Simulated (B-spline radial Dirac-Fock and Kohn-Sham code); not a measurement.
## Atomic SCF run for Rn⁵⁺

ΔSCF core binding energies without Breit or QED terms, calculated with a radial B-spline solver. Keys: rel is the Hamiltonian (dirac, or spin-free x2c and nr, where L3 and M5 stand for the whole 2p and 3d shells), method is hf or an exchange,correlation pair (spin-unpolarised, also for the hole states), nuc the nuclear model, radius_factor scales its radius, rmax is the box in bohr, h the logarithmic mesh step, order the B-spline order, points the quadrature points per cell, c_factor scales the speed of light, and damp, ndamp, maxit and tol steer the iteration. The run stops when the commutator error falls below 10·tol·max(1, Z/10), or the numerical noise floor, and the energy has settled to about 1e-8 Ha; the virial ratio is −V/T.

Input (task.json):

```json
{"items": [{"Z": 86, "q": 5, "cfg": [[1, 0, 2], [2, 0, 2], [2, 1, 6], [3, 0, 2], [3, 1, 6], [3, 2, 10], [4, 0, 2], [4, 1, 6], [4, 2, 10], [4, 3, 14], [5, 0, 2], [5, 1, 6], [5, 2, 10], [6, 0, 2], [6, 1, 1]], "A": 222, "rrms": 5.6915, "do": "settings", "holes": ["K", "L3", "M5"],
  "settings": [{"rel": "dirac", "method": "hf", "nuc": "fermi", "radius_factor": 2.0, "rmax": 45.0, "h": 0.3, "order": 8, "points": 10, "c_factor": 1.0, "maxit": 60, "damp": 0.5, "ndamp": 3, "tol": 1e-08}]}]}
```

Command: `python xray2_run.py task.json out`

Ground-state iterations:

```
iter   energy (Ha)        error
   1   -23573.09236550  2.68e+00
   2   -23578.25388780  2.43e-01
   3   -23578.77960154  8.31e-02
   4   -23578.82547053  3.04e-02
   5   -23578.83294041  7.00e-03
   6   -23578.83339833  1.39e-03
   7   -23578.83341824  4.65e-04
   8   -23578.83342037  6.92e-05
   9   -23578.83342041  2.56e-06
  10   -23578.83342041  2.51e-07
```

The ground state converged in 10 iterations, with total energy -23578.83342 Ha, virial ratio 1.84739 and highest orbital energy -58.80 eV. ΔSCF binding energies: K (1s) 98851.1 eV, L3 (2p3/2) 14725.3 eV, M5 (3d5/2) 2957.6 eV.
